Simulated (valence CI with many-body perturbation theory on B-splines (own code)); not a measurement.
# Questions on Cm63+

Calculated by relativistic CI+MBPT: five valence electrons over a frozen Dirac-Fock core [Ar] 3d10, radial functions for each j: 9 s, 9 p, 8 d, 6 f, 3 g, 1 h, with the one-electron correlation potential Σ1, the two-electron term Σ2, the three-electron term Σ3, Breit, model QED; selected CI, second order for the rest (own B-spline code, finite nucleus).

The last digits are not significant, and no measured levels were compared; by estimate large intervals hold to a few tenths of a per cent, small ones and those within an open d or f shell to about a per cent. Among the levels kept, up to 520 cm⁻¹ of a level comes from second order outside the variational space, and about a tenth of that is noise between levels of different J, which matters for small intervals.

Levels are named by their leading jj configuration (3d3/2^4 stands for four electrons in 3d with j = 3/2), which in mixed levels can hold well under half, so a name can repeat and another be missing.

Rates and lifetimes use the calculated energies. Strong lines usually hold to 10 to 20 %, long lifetimes can be off by a factor of two.

(1) What is the ground level?

(2) What is the ionisation energy?

(3) Where does the other parity begin?

(4) How well does LS coupling describe the low levels?

(5) Among levels below 7820.7 × 10³ cm⁻¹, which E1 lines absorb most strongly from the ground level?

(6) Name the longest-lived excited levels whose lifetime is computed, and their main decay.

(7) What are the static dipole polarisabilities of the lowest levels?

Results:

(1) (4s^2 4p1/2^2 4p3/2) J=3/2, composition 49 % 4s2 4p3 2P° + 27 % 4s2 4p3 2D° + 24 % 4s2 4p3 4S°, g = 1.335.

(2) 4319.5 eV; NIST lists 4317 ± 19 eV (theoretical).

(3) At (4s^2 4p1/2^2 4d3/2) J=3/2, 1898.2 × 10³ cm⁻¹.

(4) Among the lowest 20 levels the leading LS term, summed over configurations, holds 55 % on average. For single configurations the figures are 54 % in LS and 98 % in jj coupling. Terms mix most in the J = 5/2 level at 2620.7 × 10³ cm⁻¹, where the leading one holds 35 %.

(5) to (4s^2 4p1/2 4p3/2 4d3/2) J=5/2 at 1.921 nm, f = 0.827; to (4s^2 4p1/2 4p3/2 4d3/2) J=3/2 at 1.911 nm, f = 0.778; to (4s 4p1/2^2 4p3/2^2) J=3/2 at 2.182 nm, f = 0.330.

(6) (4s^2 4p1/2 4p3/2 4d5/2) J=9/2 at 5670.1 × 10³ cm⁻¹ lives 19.1 ns, mostly by E2 to (4s^2 4p1/2^2 4d5/2) J=5/2; (4s^2 4p1/2 4p3/2^2) J=5/2 at 3142.7 × 10³ cm⁻¹ lives 5.29 ns, mostly by M1 to (4s^2 4p1/2^2 4p3/2) J=3/2; (4s^2 4p1/2 4p3/2^2) J=1/2 at 3224.1 × 10³ cm⁻¹ lives 3.07 ns, mostly by M1 to (4s^2 4p1/2^2 4p3/2) J=3/2.

(7) (4s^2 4p1/2^2 4p3/2) J=3/2 0.00786 (tensor 0.00039) bohr³, of which the core gives 0.000567.

Time and hardware: the calculation behind this needed 4.1 min on one thread of Arm Neoverse V1. The host was shared with other jobs, which can slow a run.
